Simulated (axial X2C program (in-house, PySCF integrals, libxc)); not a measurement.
## Density and ELF of McH

All values were computed with an in-house relativistic program for diatomic molecules. Two-component (2c) means X2C with spin–orbit coupling and atomic mean-field two-electron Coulomb and Gaunt terms. Basis: Mc dyall-cv3z [14s16p11d8f1g], H dyall-v3z [6s2p1d] (cores contracted in-house); Gaussian nuclei, density fitting, unrestricted open shells. Masses: Mc 290 u (mass number), H 1.008 u.

PBE0, 2c, state Ω = 0 (closed shell); Mc at z = 0, H at z = 2.074 Å.

The maps cover the half plane through the axis: z from -2.4 to 4.2 Å along the bond, ρ from 0.15 to 2.25 Å away from it.

log10 of the density in e/bohr³:

```
 ρ\z  -2.4  -1.8  -1.2  -0.6   0.0   0.6   1.2   1.8   2.4   3.0   3.6   4.2
0.15  -3.1  -2.2  -1.2   0.1   2.1   0.1  -1.1  -0.9  -1.1  -2.0  -2.8  -3.6
0.45  -3.2  -2.3  -1.3  -0.3   0.6  -0.3  -1.2  -1.2  -1.3  -2.1  -2.9  -3.6
0.75  -3.3  -2.4  -1.5  -0.7  -0.3  -0.7  -1.5  -1.6  -1.7  -2.3  -3.0  -3.7
1.05  -3.4  -2.6  -1.8  -1.2  -0.9  -1.2  -1.8  -1.9  -2.1  -2.6  -3.2  -3.9
1.35  -3.6  -2.9  -2.2  -1.6  -1.4  -1.7  -2.1  -2.3  -2.5  -2.9  -3.4  -4.1
1.65  -3.8  -3.1  -2.5  -2.1  -1.9  -2.1  -2.5  -2.7  -2.9  -3.2  -3.7  -4.3
1.95  -4.0  -3.4  -2.9  -2.5  -2.4  -2.6  -2.9  -3.1  -3.2  -3.5  -4.0  -4.5
2.25  -4.3  -3.7  -3.2  -3.0  -2.9  -3.0  -3.2  -3.4  -3.6  -3.9  -4.3  -4.8
```

Electron localisation function (collinear form, no current term, damped to 0 at low density):

```
 ρ\z  -2.4  -1.8  -1.2  -0.6   0.0   0.6   1.2   1.8   2.4   3.0   3.6   4.2
0.15  0.07  0.36  0.57  0.52  0.52  0.54  0.31  1.00  1.00  1.00  0.96  0.09
0.45  0.06  0.32  0.55  0.54  0.45  0.55  0.30  0.98  1.00  1.00  0.94  0.07
0.75  0.05  0.27  0.51  0.54  0.54  0.52  0.28  0.93  1.00  0.99  0.85  0.03
1.05  0.03  0.20  0.45  0.53  0.54  0.48  0.22  0.78  0.99  0.98  0.61  0.01
1.35  0.02  0.14  0.35  0.48  0.51  0.40  0.15  0.51  0.93  0.89  0.22  0.00
1.65  0.01  0.09  0.24  0.39  0.42  0.27  0.09  0.25  0.69  0.51  0.04  0.00
1.95  0.00  0.04  0.15  0.25  0.27  0.14  0.05  0.09  0.23  0.09  0.01  0.00
2.25  0.00  0.01  0.07  0.14  0.14  0.07  0.03  0.03  0.03  0.01  0.00  0.00
```

The state is one determinant whose occupation by symmetry is held fixed; it was picked as the lowest of a PBE0 search that is not exhaustive. The 2c closed shell (π1/2)² is the Ω = 0⁺ component of the spin-free π² triplet, mixed with the ¹Σ⁺ state; no single spin-free determinant represents it.

Timing: the calculation behind this (2 atoms in its input) took 6.5 s (wall time) on one thread of Intel Xeon at 2.3 GHz. The host was shared with other jobs.
